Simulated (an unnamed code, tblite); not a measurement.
Cost and result up the ladder for Cu(IH)(SeMe) (C4H7CuN2Se) (15 atoms). Charge 0, multiplicity 1. Geometry: PBE0-D4/def2-SVP.

```tsv
atom	x (Å)	y (Å)	z (Å)
Cu1	1.108	-0.350	0.549
C2	-0.088	-0.210	-0.931
N3	-1.055	-1.072	-1.321
C4	-1.738	-0.641	-2.436
C5	-1.180	0.551	-2.775
N6	-0.189	0.780	-1.846
H7	-1.235	-1.936	-0.826
H8	-2.548	-1.201	-2.893
H9	-1.408	1.237	-3.585
H10	0.414	1.592	-1.827
Se11	2.559	-0.536	2.283
C12	1.485	0.324	3.688
H13	1.259	1.370	3.440
H14	2.073	0.307	4.617
H15	0.544	-0.216	3.864
```

The unnamed code on 4 threads of Arm Neoverse V1 on a shared host; xTB runs through tblite. Times are rough, summed over both states, and most runs start from the orbitals of an earlier one. PBE0-D4/def2-TZVP serves as the yardstick here, not as an exact answer. The other state is a doublet.

The xTB rows come from tblite.

Raw xTB energies of ions are shifted by several eV.

```json
{"level": "GFN1-xTB", "functions": "56", "wall time": "-", "vertical IE (eV)": "12.16", "difference from PBE0-D4/def2-TZVP (eV)": "5.65"}
{"level": "GFN2-xTB", "functions": "49", "wall time": "-", "vertical IE (eV)": "11.33", "difference from PBE0-D4/def2-TZVP (eV)": "4.82"}
{"level": "PBE-D4/def2-TZVP", "functions": "321", "wall time": "20 s", "vertical IE (eV)": "6.46", "difference from PBE0-D4/def2-TZVP (eV)": "-0.05"}
{"level": "r2SCAN-D4/def2-TZVP", "functions": "321", "wall time": "46 s", "vertical IE (eV)": "6.48", "difference from PBE0-D4/def2-TZVP (eV)": "-0.03"}
{"level": "PBE0-D4/def2-TZVP (with forces)", "functions": "321", "wall time": "50 s", "vertical IE (eV)": "6.51", "difference from PBE0-D4/def2-TZVP (eV)": "0.00"}
```
